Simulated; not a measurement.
Cu+, configuration [Ar] 3d10.

Calculated with a radial shooting solver on a logarithmic mesh with Libxc functionals: scalar-relativistic Kohn-Sham, Wu-Cohen GGA, spin-polarised, spherical densities, finite nucleus; Fermi nuclear charge, rms radius 3.8823 fm.

Energy parts (hartree):
part                       energy
total                 -1654.09766
kinetic                1678.67751
electron-nucleus      -3974.84444
Hartree                 709.00320
exchange-correlation    -66.93394

Orbitals (lengths in bohr, moments of r in powers of bohr; r(90%) holds 90 % of the orbital's charge):
| orbital | occ. | eigenvalue (hartree) | <r> | <1/r> | <r^2> | r(90%) |
|---|---|---|---|---|---|---|
| 1s | 2 | -325.4996 | 0.05215 | 29.15 | 0.003658 | 0.0932 |
| 2s | 2 | -39.33390 | 0.2353 | 6.325 | 0.06533 | 0.364 |
| 2p | 6 | -34.00666 | 0.2064 | 6.210 | 0.05229 | 0.338 |
| 3s | 2 | -4.52241 | 0.7131 | 1.994 | 0.5885 | 1.07 |
| 3p | 6 | -2.96495 | 0.7508 | 1.840 | 0.6678 | 1.16 |
| 3d | 10 | -0.50194 | 1.013 | 1.383 | 1.414 | 1.82 |

The highest occupied level is 3d at -13.659 eV. The density falls to 0.001 e/bohr^3 at r = 3.31 bohr. Summed over all electrons, <r^2> = 19.78 bohr^2, which gives a Langevin (diamagnetic) susceptibility term of -15.7 x 10^-6 cm^3/mol.

Cost: the calculation behind this took 0.18 s (wall time) on one thread (processor not recorded).
